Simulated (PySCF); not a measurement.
C₃H₉ClSi, charge -2, singlet, at the geometry of the source list (a state made from the parent by changing its charge) (in this run its highest filled SCF level lies above zero, so its values depend strongly on the basis, on diffuse functions most of all); PySCF with DF-B3LYP/cc-pVDZ.

Input for PySCF:
```python
from pyscf import gto, scf, dft

mol = gto.M(
    atom='''
C    -0.75380000    1.60670000   -0.38300000
Si    0.15680000    0.12590000    0.39550000
C     1.63070000   -0.40330000   -0.68880000
C    -1.03810000   -1.33280000    0.66510000
Cl    0.87940000    0.70570000    2.21790000
H    -1.15930000    1.35190000   -1.35720000
H    -1.57990000    1.93560000    0.24100000
H    -0.08860000    2.45500000   -0.51560000
H     2.17510000   -1.22960000   -0.24070000
H     1.30140000   -0.72230000   -1.67280000
H     2.33400000    0.41300000   -0.82630000
H    -1.45270000   -1.68150000   -0.27560000
H    -1.86870000   -1.05060000    1.30580000
H    -0.53620000   -2.17380000    1.13480000
''',
    basis='cc-pvdz',
    charge=-2,
    verbose=4,
)

mf = dft.RKS(mol)
mf.xc = 'b3lyp'
mf = mf.density_fit(auxbasis='def2-universal-jkfit')
mf.kernel()
mf.analyze()
```

It wrote (shortened):

```
PySCF version 2.14.0

[INPUT] verbose = 4
[INPUT] num. atoms = 14
[INPUT] num. electrons = 60
[INPUT] charge = -2
[INPUT] spin (= nelec alpha-beta = 2S) = 0
[INPUT] symmetry False subgroup None
[INPUT] Mole.unit = angstrom
[INPUT] Symbol           X                Y                Z      unit          X                Y                Z       unit  Magmom
[...]
nuclear repulsion = 298.110065017543
number of shells = 52
number of NR pGTOs = 223
number of NR cGTOs = 123
basis = cc-pvdz
ecp = {}

******** <class 'pyscf.df.df_jk.DFRKS'> ********
method = DFRKS
initial guess = minao
damping factor = 0
level_shift factor = 0
DIIS = <class 'pyscf.scf.diis.CDIIS'>
diis_start_cycle = 1
diis_space = 8
diis_damp = 0
SCF conv_tol = 1e-09
SCF conv_tol_grad = None
SCF max_cycles = 50
direct_scf = False
XC library pyscf.dft.libxc version 7.1.2
    S. Lehtola, C. Steigemann, M. J. T. Oliveira, and M. A. L. Marques,  SoftwareX 7, 1–5 (2018)
XC functionals = b3lyp
    P. J. Stephens, F. J. Devlin, C. F. Chabalowski, and M. J. Frisch,  J. Phys. Chem. 98, 11623 (1994)
radial grids:
    Treutler-Ahlrichs [JCP 102, 346 (1995); DOI:10.1063/1.469408] (M4) radial grids

becke partition: Becke, JCP 88, 2547 (1988); DOI:10.1063/1.454033
pruning grids: <function nwchem_prune>
grids dens level: 3
symmetrized grids: False
atomic radii adjust function: <function treutler_atomic_radii_adjust>
small_rho_cutoff = 0
Set gradient conv threshold to 3.16228e-05
Initial guess from minao.
tot grids = 168688
******** <class 'pyscf.df.df.DF'> ********
auxbasis = def2-universal-jkfit
init E= -869.658404399143
[...]
cycle= 1 E= -868.905978157182  delta_E= 0.752  |g|= 0.842  |ddm|= 8.24
[...]
cycle= 2 E= -868.750174250303  delta_E= 0.156  |g|= 1.19  |ddm|= 15.4
[...]
cycle= 3 E= -869.183088006425  delta_E= -0.433  |g|= 0.124  |ddm|=  5.6
[...]
cycle= 4 E= -869.187509713724  delta_E= -0.00442  |g|= 0.0672  |ddm|= 0.425
[...]
cycle= 5 E= -869.188993586869  delta_E= -0.00148  |g|= 0.0122  |ddm|= 0.44
[...]
cycle= 6 E= -869.189101036687  delta_E= -0.000107  |g|= 0.00552  |ddm|= 0.269
[...]
cycle= 7 E= -869.189126576237  delta_E= -2.55e-05  |g|= 0.00288  |ddm|= 0.137
[...]
cycle= 8 E= -869.189134725138  delta_E= -8.15e-06  |g|= 0.000922  |ddm|= 0.0901
[...]
cycle= 9 E= -869.189135255651  delta_E= -5.31e-07  |g|= 0.000636  |ddm|= 0.0279
[...]
cycle= 10 E= -869.189135534014  delta_E= -2.78e-07  |g|= 0.000158  |ddm|= 0.0166
[...]
cycle= 11 E= -869.189135548278  delta_E= -1.43e-08  |g|= 2.43e-05  |ddm|= 0.0037
[...]
cycle= 12 E= -869.189135548481  delta_E= -2.03e-10  |g|= 4.02e-06  |ddm|= 0.000183
[...]
Extra cycle  E= -869.189135548492  delta_E= -1.11e-11  |g|= 4.19e-06  |ddm|= 7.06e-05
converged SCF energy = -869.189135548492
**** SCF Summaries ****
Total Energy =                        -869.189135548491777
Nuclear Repulsion Energy =             298.110065017543093
One-electron Energy =                -1808.323784278901257
Two-electron Energy =                  641.024583712866502
Two-electron Coulomb Energy =          710.340903823396388
DFT Exchange-Correlation Energy =      -69.316320110529901
HOMO-LUMO gap [eV] =                     1.678921080245006
**** MO energy ****
[...]
 ** Mulliken pop on meta-lowdin orthogonal AOs  **
 ** Mulliken pop  **
 ** Mulliken atomic charges  **
charge of    0C =     -0.61891
charge of    1Si =      0.88665
charge of    2C =     -0.61883
charge of    3C =     -0.61884
charge of    4Cl =     -0.41336
charge of    5H =     -0.07474
charge of    6H =     -0.06548
charge of    7H =     -0.06542
charge of    8H =     -0.06544
charge of    9H =     -0.07467
charge of   10H =     -0.06538
charge of   11H =     -0.07471
charge of   12H =     -0.06545
charge of   13H =     -0.06542

WARN: System has nonzero charge -2; the dipole moment is origin-dependent.
Location of origin: [0. 0. 0.]

Dipole moment(X, Y, Z, Debye): -0.34706, -0.28067, -0.88017
```
